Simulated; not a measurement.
Species: Th0.25+. Configuration: [Rn] 7s2 6d(up 1.5, down 0.25) (fractional occupations, a model configuration). Method: scalar-relativistic Kohn-Sham, PBE, spin-polarised, spherical densities, point nucleus; computed with a radial shooting solver on a logarithmic mesh with Libxc functionals.

X-ray form factor f0, the Fourier transform of the density (f0(0) = 89.75):

| sin(theta)/lambda (1/angstrom) | f0 (electrons) |
|---|---|
| 0.05 | 87.978 |
| 0.1 | 83.891 |
| 0.15 | 79.303 |
| 0.2 | 74.918 |
| 0.25 | 70.805 |
| 0.3 | 66.965 |
| 0.4 | 60.135 |
| 0.5 | 54.286 |
| 0.6 | 49.167 |
| 0.8 | 40.739 |
| 1 | 34.349 |
| 1.25 | 28.212 |
| 1.5 | 23.383 |
| 2 | 17.051 |

The calculation behind this needed 0.34 s of wall time on one thread of Arm Neoverse V2. The host was shared with other jobs, which can slow a run.
